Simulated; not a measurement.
Reactions of CH₇BFNSi, SMILES `C[SiH2]B(N)F`.

Isolated molecules relaxed with PBE0-D4/def2-TZVP; ΔE leaves out vibrations. CBS: MP2 limit from def2 TZ/QZ plus the TZ coupled-cluster correction, frozen cores. This one scheme is used for every species. DFT in def2-TZVPP. Elements past krypton have def2 core potentials. For As, Sb, Te outer-core shells are correlated without core-valence functions, which leaves a few kJ/mol of doubt a bond. Scalar relativity is left out up to krypton. One conformer a species, not always the lowest.

| reaction | PBE0-D4 (kcal/mol) | CCSD(T)/CBS(def2) (kcal/mol) |
| --- | --- | --- |
| `C[SiH2]B(N)F` + `[CH3][Zn][TeH]` → `[CH3][Zn][Te]C` + `NB(F)[SiH3]` | 11.1 | 9.9 |
| `C[SiH2]B(N)F` + `O[AsH2]` → `C[SiH2][AsH]O` + `NBF` | -12.3 | -12.7 |
| `C[SiH2]B(N)F` + `C=C(O)F` → `C=C(F)O[SiH2]C` + `NBF` | -25.4 | -28.9 |
| `C[SiH2]B(N)F` + CH₃OH → `COB(N)F` + `C[SiH3]` | -32.4 | -34.1 |
| `C[SiH2]B(N)F` + `CSC` → `CSCB(N)F` + `C[SiH3]` | -6.7 | -7.8 |
| `C[SiH2]B(N)F` + `N=CS` → `CSC=N` + `NB(F)[SiH3]` | 7.1 | 7.4 |
| `C[SiH2]B(N)F` + H₂Te → `NB(F)[TeH]` + `C[SiH3]` | -13.5 | -14.9 |
| `C[SiH2]B(N)F` + `C=CS` → `C=CS[SiH2]C` + `NBF` | -19.3 | -20.7 |
| `C[SiH2]B(N)F` + `[SH][SbH2]` → `C[SiH2][S][SbH2]` + `NBF` | -21.0 | -22.7 |
| `C[SiH2]B(N)F` + `C=NCS` → `C=NC[SiH2]C` + `NB(F)S` | -28.8 | -29.0 |

Largest T1 diagnostic: 0.014, for `N=CS`.

Wall-clock times of runs on species here (3 to 14 atoms): PBE0-D4/def2-TZVPP single point (25 runs), 0.25 to 4.3 s each on 2 to 4 threads, plus one NVIDIA H100 GPU for 2 of the runs; PBE0-D4/def2-TZVP vibrational analysis (18 runs), 1.5 s to 3.3 min each on 2 to 4 threads. They ran on various AMD EPYC, Arm Neoverse and Intel Xeon processors (where recorded). Some hosts and some GPUs were shared, and the program was a development build.
